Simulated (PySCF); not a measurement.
# Removing an electron from `N[CH2][GeH]1[CH2]CC[CH2]1`

Species: C5H13GeN.
Numbering: `[NH2:1][CH2:2][GeH:3]1[CH2:4][CH2:5][CH2:6][CH2:7]1` (hydrogens: H8, H9 on N1; H10, H11 on C2; H12 on Ge3; H13, H14 on C4; H15, H16 on C5; H17, H18 on C6; H19, H20 on C7)

Cartesian coordinates in Å at the PBE0-D3(BJ)/def2-SVP level; atoms count from 1:
```xyz
20
C5H13GeN angstrom
N      3.145    0.696    0.156
C      2.136   -0.299    0.490
Ge     0.588   -0.350   -0.736
C     -0.534    1.272   -0.607
C     -1.960    0.709   -0.546
C     -1.974   -0.585    0.275
C     -0.909   -1.550   -0.261
H      3.498    0.545   -0.788
H      2.738    1.630    0.155
H      1.771   -0.115    1.514
H      2.606   -1.296    0.522
H      1.132   -0.582   -2.168
H     -0.286    1.803    0.328
H     -0.395    1.983   -1.434
H     -2.674    1.443   -0.135
H     -2.307    0.482   -1.570
H     -2.978   -1.040    0.273
H     -1.750   -0.339    1.329
H     -1.263   -2.063   -1.171
H     -0.635   -2.329    0.466
```

Level: B3LYP/def2-SVPD (PySCF). Frontier orbitals with their largest atomic shares (Löwdin; up to four atoms above 4 %):

| orbital | ε (eV) | main atoms |
| --- | --- | --- |
| HOMO−3 | -8.91 | C5 20 %, C6 20 %, H16 13 %, H18 13 % |
| HOMO−2 | -8.18 | Ge3 26 %, H12 23 %, C7 13 %, C6 8 % |
| HOMO−1 | -7.49 | C4 29 %, Ge3 22 %, C7 19 %, C5 6 % |
| HOMO | -6.11 | ? |
| LUMO | 0.24 | Ge3 19 %, H9 11 %, N1 10 %, C2 9 % |
| LUMO+1 | 0.38 | Ge3 14 %, C7 11 %, C6 8 %, H19 7 % |
| LUMO+2 | 0.66 | Ge3 21 %, H11 9 %, H12 9 %, C4 9 % |

**Question.** What vertical ionisation energy does ΔSCF give, and how far is −ε(HOMO) from it?

**Answer.** ΔSCF: 8.29 eV (800 kJ/mol; threshold wavelength 150 nm); ⟨S²⟩ of the doublet left behind is 0.755, against 0.75 for a pure doublet. −ε(HOMO) is 6.11 eV, 2.18 eV below it. In exact Kohn–Sham theory the two would be equal; B3LYP (global hybrid, 20 % exact exchange) falls short of its own ΔSCF value by 26 %. Holes in the HOMO−1 and HOMO−2 were tried too where these lie within 1.2 eV of the HOMO; the lowest converged state counts.

**Question.** On which atoms does the HOMO lie?

**Answer.** N1 (primary amine nitrogen) 48 %, C2 (sp3 carbon bound to nitrogen) 18 %, Ge3 (germanium bonded to 3 C and H) 11 %, C7 (sp3 carbon bound to germanium) 5 %. The HOMO−1 lies 1.38 eV lower.

**Question.** What kinetic energy would electrons from this vertical process carry with 118.2 nm light (10.49 eV)?

**Answer.** 10.49 − 8.29 = 2.20 eV.

**Question.** Shift the occupied levels rigidly so that −ε(HOMO) equals the ΔSCF value. What binding energies result?

**Answer.** The shift is +2.18 eV: HOMO 8.29, HOMO−1 9.67, HOMO−2 10.36, HOMO−3 11.09 eV. A rigid shift is only a rough guide to the deeper ionisations.

**Question.** What total energies stand behind the ΔSCF value?

**Answer.** E(N) = -2329.72964 Eh and E(N − 1) = -2329.42508 Eh at the same geometry, 0.30456 Eh apart.

**Question.** With α = 99.7 au, estimate the like-pair dispersion coefficient by London's formula C6 = (3/4)α²I.

**Answer.** I = 0.3046 Eh, so C6 ≈ 2270 au, a rough estimate.

Geometry: PBE0-D3(BJ)/def2-SVP, one conformer, isolated molecule. The calculation is non-relativistic, for germanium too.

Timing: the TDDFT B3LYP/def2-SVPD run behind this (20 atoms in its input) took 4.3 min on one thread of Arm Neoverse N1, with a peak memory of 1 GiB. The host was shared with other jobs, which can slow a run.
